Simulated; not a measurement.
Spin states of dimethyl telluride, started from a rough parent molecule geometry. Each multiplicity (1, 3, 5) was relaxed separately from this start (or a copy with other small noise):

```xyz
9

C      1.5906    -0.0887     0.0272
Te     0.0822     0.6851    -1.3446
C     -1.5907     0.1157    -0.0302
H      2.0255    -0.9761    -0.4165
H      2.3303     0.6319     0.1876
H      1.1298    -0.3634     0.9610
H     -1.1961    -0.5378     0.7479
H     -2.3446    -0.4063    -0.5928
H     -2.0270     0.9395     0.4604
```

Charge 0. Energies are electronic, without zero-point terms. Only these multiplicities were tried. The multiplicity alone is fixed; the spatial state is the one that the search reached.

Results with r2SCAN/def2-TZVP with def2 ECPs (unrestricted):

```
state    ΔE (kcal/mol)  <S²>  point group                                                  bonding                                                       Hessian
-------  -------------  ----  -----------  -------------------------------------------------------  ------------------------------------------------------------
singlet            0.0  0.00          C2v                                               same bonds                                                       minimum
triplet           56.2  2.01           C1     complex of CH3Te + CH3 (closest contact H···H 2.7 Å)                           minimum of the loosely bound pieces
quintet          110.1  6.02           C1  complex of CH3 + CH3 + Te (closest contact C···H 2.8 Å)  not converged to a minimum (a soft mode at 33i cm⁻¹ is left)
```

- singlet: Distances (Å): C1–Te2 2.148, C1–H4 1.088, C1–H5 1.089, C1–H6 1.088, Te2–C3 2.148, C3–H7 1.088, C3–H8 1.089, C3–H9 1.088; angles (°): Te2–C1–H4 109.7, Te2–C1–H5 107.3, Te2–C1–H6 109.6, H4–C1–H5 109.7, H4–C1–H6 110.9, H5–C1–H6 109.7, C1–Te2–C3 94.0, Te2–C3–H7 109.6 (the first ones only).
- triplet: Bond lengths (Å): C1–Te2 2.147, C1–H4 1.091, C1–H5 1.087, C1–H6 1.088, C3–H7 1.080, C3–H8 1.081, C3–H9 1.080; angles (°): Te2–C1–H4 106.3, Te2–C1–H5 109.9, Te2–C1–H6 109.7, H4–C1–H5 109.5, H4–C1–H6 109.6, H5–C1–H6 111.8, H7–C3–H8 120.2, H7–C3–H9 119.8 (the first ones only); closest contact between the pieces: H6···H8 2.68.
- quintet: Distances (Å): C1–H4 1.080, C1–H5 1.080, C1–H6 1.081, C3–H7 1.080, C3–H8 1.080, C3–H9 1.080; angles (°): H4–C1–H5 119.8, H4–C1–H6 120.1, H5–C1–H6 120.1, H7–C3–H8 120.2, H7–C3–H9 119.8, H8–C3–H9 120.0; closest contact between the pieces: C3···H6 2.82.

Spin–orbit coupling is left out, which matters for heavy atoms.
triplet, quintet: Which piece holds the spin is not read from the run.
triplet, quintet: Distances between the pieces and their soft modes are only loosely converged.
